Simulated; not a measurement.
Input:

Input:
```yaml
crystal:
  periodic: [false, false, false]
  atoms:
    - {symbol: Hf, position_ang: [-0.06483973, -0.17617913, -0.11732038]}
    - {symbol: O, position_ang: [1.30017240, 0.97736726, -0.30652361]}
    - {symbol: O, position_ang: [-0.71661485, 0.60824491, 1.36240707]}
basis:
  gaussian:
    orbitals: def2-TZVPD
hamiltonian:
  xc: {name: r2SCAN}
total_charge: 1
magnetization: {spin_polarized: true, initial_magnetization: 1}
output: {forces: true}
```

Predict the final energy.

-198.18866 Eh (r2SCAN/def2-TZVPD). The basis has 123 functions.

The spin state was set by rule; other spins were not relaxed.
